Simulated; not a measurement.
Consider the formal exchange of groups at the Si–C bond: `CC(O)[SiH3]` + `BC(=C)O` → `C=C(O)B[SiH3]` + `CCO`.

Computed with an electronic-structure code on PBE0-D4/def2-TZVP structures; ΔE is electronic, products minus reactants. CCSD(T)/CBS adds triple-zeta CCSD(T) − MP2 to the extrapolated MP2 energy (def2 sets, frozen cores). DFT in def2-TZVPP. B3LYP here is the variant with VWN-RPA as its local correlation; programs differ in this. One conformer a species, not always the lowest.

Q: Is it downhill or uphill in electronic energy at CCSD(T)/CBS, and by how much? (An estimate is asked.)

A: The calculation gave: Downhill: ΔE = -0.07 eV.

Q: What do these levels give: r2SCAN-D4, B3LYP-D4, ωB97X-V, B2PLYP, PBE, r2SCAN, PBE0, HF/def2-TZVPP, CCSD/def2-TZVPP, HF/CBS(def2), MP2/CBS(def2), CCSD/CBS(def2)? (Estimate.)

A: the program gave: r2SCAN-D4 -0.13, B3LYP-D4 -0.08, ωB97X-V -0.07, B2PLYP -0.07, PBE -0.20, r2SCAN -0.13, PBE0 -0.16, HF/def2-TZVPP -0.01, CCSD/def2-TZVPP -0.07, HF/CBS(def2) 0.00, MP2/CBS(def2) -0.01, CCSD/CBS(def2) -0.05 eV.

Largest T1 diagnostic among the species: 0.014.

From PBE to PBE0 (25 % exact exchange), in def2-TZVPP and without D4, ΔE moves by +0.03 eV.

Wall times of runs on species here (9 to 12 atoms): PBE0-D4/def2-TZVPP single point (4 runs), 2.2 to 15 s each; PBE0-D4/def2-TZVP vibrational analysis (3 runs), 63 s to 6.5 min each. They ran on 2 to 4 threads of various Arm Neoverse and Intel Xeon processors (where recorded). Some hosts were shared, and the program was a development build.
